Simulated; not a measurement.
H$_{8}$OSi$_{3}$ (`O[SiH2][SiH2][SiH3]`). Charge 0, multiplicity 1.

```xyz
12

O     2.212   -1.687   -1.276
Si    1.413   -0.294   -0.883
Si   -0.584   -0.666    0.290
Si   -1.604    1.372    0.820
H     2.439   -2.284   -0.562
H     1.130    0.379   -2.174
H     2.269    0.607   -0.056
H    -1.520   -1.501   -0.515
H    -0.290   -1.403    1.555
H    -2.873    1.159    1.565
H    -0.689    2.190    1.661
H    -1.903    2.129   -0.425
```

What are the harmonic wavenumbers in cm⁻¹ at PBE0-D4/def2-TZVP (finite differences of forces, unscaled)? (Estimate.)

The calculation gave: 43, 74, 86, 174, 217, 309, 392, 399, 451, 503, 575, 680, 683, 734, 826, 870, 876, 905, 925, 939, 941, 945, 2181, 2189, 2205, 2214, 2225, 2226, 2236, 3925.

Is this a minimum?

Yes, all 30 modes are real.

Give the ideal-gas thermochemistry at 298.15 K and 1 bar (rigid rotor, harmonic oscillator; point group C1, symmetry number 1).

Zero-point energy 191.1 kJ/mol; H(298) − E = 216.8 kJ/mol; entropy 386.1 J/(mol·K), of which translation 167.3, rotation 115.8, vibration 103.1; G(298) − E = 101.6 kJ/mol. Modes under 100 cm⁻¹ are hindered rotations or soft bends, so the harmonic entropy is rough.

And at 400, 500, 600, 800 and 1000 K?


```json
{"T (K)": "400", "H − E (kJ/mol)": "231.9", "S (J/mol/K)": "429.6", "G − E (kJ/mol)": "60.1"}
{"T (K)": "500", "H − E (kJ/mol)": "248.9", "S (J/mol/K)": "467.5", "G − E (kJ/mol)": "15.2"}
{"T (K)": "600", "H − E (kJ/mol)": "267.6", "S (J/mol/K)": "501.5", "G − E (kJ/mol)": "-33.3"}
{"T (K)": "800", "H − E (kJ/mol)": "308.7", "S (J/mol/K)": "560.4", "G − E (kJ/mol)": "-139.7"}
{"T (K)": "1000", "H − E (kJ/mol)": "353.4", "S (J/mol/K)": "610.3", "G − E (kJ/mol)": "-256.9"}
```

Rotational constants (cm⁻¹)?

0.2877, 0.04153, 0.0378.

Wall-clock times of runs on this molecule (12 atoms): PBE0-D4/def2-TZVP relaxation, 23 s; PBE0-D4/def2-TZVP vibrational analysis, 2.4 min. They ran on 4 threads of Arm Neoverse V1. The hosts were shared, so the times are rough. The program was a development build.
